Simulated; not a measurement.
The same group exchange along the group B, Al, Ga, In.

Calculated with an electronic-structure code (gas phase, PBE0-D4/def2-TZVP geometries, no zero-point term in ΔE). CBS: MP2 limit from def2 TZ/QZ plus the TZ coupled-cluster correction, frozen cores. This one scheme is used for every species. Functionals use def2-TZVPP. def2 core potentials past Kr. For Ga, In outer-core shells are correlated without core-valence functions, which leaves a few kJ/mol of doubt a bond. Scalar relativity is left out up to krypton. Each species was taken in one conformer, which may not be the lowest.

| reaction | B2PLYP (kJ/mol) | CCSD/CBS(def2) (kJ/mol) | ωB97M-V (kJ/mol) | PBE0-D4 (kJ/mol) |
| --- | --- | --- | --- | --- |
| `CCB(O)O` + `F[SiH](Cl)S[SiH2]Cl` → `C[Si@@H](Cl)S[Si@@H](F)Cl` + `CB(O)O` | -56 | -56 | -58 | -57 |
| `C[CH2][Al]([OH])[OH]` + `F[SiH](Cl)S[SiH2]Cl` → `C[Si@@H](Cl)S[Si@@H](F)Cl` + `[CH3][Al]([OH])[OH]` | -76 | -76 | -80 | -78 |
| `C[CH2][Ga]([OH])[OH]` + `F[SiH](Cl)S[SiH2]Cl` → `C[Si@@H](Cl)S[Si@@H](F)Cl` + `[CH3][Ga]([OH])[OH]` | -72 | -72 | -77 | -75 |
| `C[CH2][In]([OH])[OH]` + `F[SiH](Cl)S[SiH2]Cl` → `C[Si@@H](Cl)S[Si@@H](F)Cl` + `[CH3][In]([OH])[OH]` | -73 | -73 | -79 | -76 |

**Question.** Give the CCSD(T)/CBS values in the same order. (Best estimate.)

**Answer.** The program gave: -57, -77, -73, -74 kJ/mol.

Largest T1 diagnostic: 0.016, for `[CH3][In]([OH])[OH]`.

Wall-clock times of runs on species here (9 to 12 atoms): PBE0-D4/def2-TZVPP single point (10 runs), 1.5 to 4.9 s each on 2 to 4 threads, plus one NVIDIA H100 GPU for 2 of the runs; PBE0-D4/def2-TZVP vibrational analysis (8 runs), 60 s to 4.5 min each on 2 to 4 threads. They ran on various AMD EPYC, Arm Neoverse and Intel Xeon processors (where recorded). Some hosts and some GPUs were shared, and the program was a development build.
